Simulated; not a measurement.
Reactions of CH3BF2 (`CB(F)F`).

Calculated with an electronic-structure code (gas phase, PBE0-D4/def2-TZVP geometries, no zero-point term in ΔE). CBS: MP2 limit from def2 TZ/QZ plus the TZ coupled-cluster correction, frozen cores. This one scheme is used for every species. Functionals use def2-TZVPP. Open shells (•) are unrestricted, without spin–orbit coupling. def2 core potentials past Kr. For Br, Se, Sn outer-core shells are correlated without core-valence functions, which leaves a few kJ/mol of doubt a bond. Scalar relativity is left out up to krypton. One conformer a species, not always the lowest.

| reaction | r2SCAN-D4 (kJ/mol) | PBE-D4 (kJ/mol) | CCSD(T)/CBS(def2) (kJ/mol) |
| --- | --- | --- | --- |
| `CB(F)F` + `[Br][SnH3]` → `C[B](F)[SnH3]` + `FBr` | 524 | 488 | 526 |
| `CB(F)F` + `CB(N)C[SiH3]` → `FB(F)C[SiH3]` + `CB(C)N` | 3 | 4 | 3 |
| `CB(F)F` + `F[SiH](F)F` → `FB(F)[Si](F)(F)F` + CH₄ | 43 | 32 | 46 |
| `CB(F)F` + `C=NC[SeH]` → `C=NB(F)F` + `CC[SeH]` | -61 | -59 | -61 |
| `CB(F)F` + `NC[SiH2]N` → `CN[SiH2]CN` + `FBF` | 104 | 97 | 97 |
| `CB(F)F` + H₂O → `OB(F)F` + CH₄ | -124 | -116 | -117 |
| `CB(F)F` + H₂S → `FB(F)S` + CH₄ | -57 | -56 | -50 |
| `CB(F)F` → `F[B]F`• + `[CH3]`• | 447 | 466 | 478 |
| `CB(F)F` + `C#C[SiH3]` → `C#C[SiH2]B(C)F` + H–F | 189 | 170 | 182 |
| `CB(F)F` → `FBF` + `[CH2]` (triplet) | 473 | 498 | 489 |

Largest T1 diagnostic: 0.015, for `F[B]F`•.

Wall-clock times of runs on species here (2 to 15 atoms): PBE-D4/def2-TZVPP single point (26 runs), 0.2 to 4 s each; PBE0-D4/def2-TZVP vibrational analysis (21 runs), 0.8 s to 4.4 min each. They ran on 2 to 4 threads of various AMD EPYC, Arm Neoverse and Intel Xeon processors (where recorded). Some hosts were shared, so the times are rough. The program was a development build.
